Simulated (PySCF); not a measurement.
Caution: the highest occupied level lies above zero: the isolated polyanion is unbound against loss of an electron, or held by its Coulomb barrier alone, so the level follows the basis.

B3LYP has the VWN-RPA correlation part, as in Gaussian. Delta-SCF ions had no search for a lower state. 

**[B12H12]2- (charge -2, multiplicity 1)**

Level of theory: B3LYP-D3(BJ)/def2-SVPD // PBE0-D3(BJ)/def2-SVPD in PySCF.

```yaml
HOMO: 0.38 eV
vertical detachment energy (Delta-SCF): 1.29 eV
total_energy: -8315.03 eV
cost: very roughly 12 core-minutes
```

```xyz
24

B     -0.8077     1.2989     0.7311
B      0.5327     1.5547    -0.4160
B     -0.5327    -1.5548     0.4160
B      1.0257    -0.9119     0.9951
B     -1.0258     0.9119    -0.9951
B      0.8558     0.8519     1.1899
B     -0.5028    -0.2255     1.6032
B      0.8077    -1.2989    -0.7311
B     -0.8558    -0.8519    -1.1899
B      0.5028     0.2255    -1.6032
B      1.6657     0.1884    -0.2527
B     -1.6657    -0.1884     0.2527
H     -1.3857     2.2286     1.2544
H      0.9139     2.6676    -0.7137
H     -0.9139    -2.6676     0.7137
H      1.7599    -1.5646     1.7074
H     -1.7600     1.5646    -1.7074
H      1.4683     1.4616     2.0416
H     -0.8627    -0.3869     2.7508
H      1.3857    -2.2286    -1.2544
H     -1.4683    -1.4616    -2.0416
H      0.8627     0.3869    -2.7508
H      2.8580     0.3233    -0.4336
H     -2.8580    -0.3233     0.4336
```
Charge -2, spin multiplicity 1.
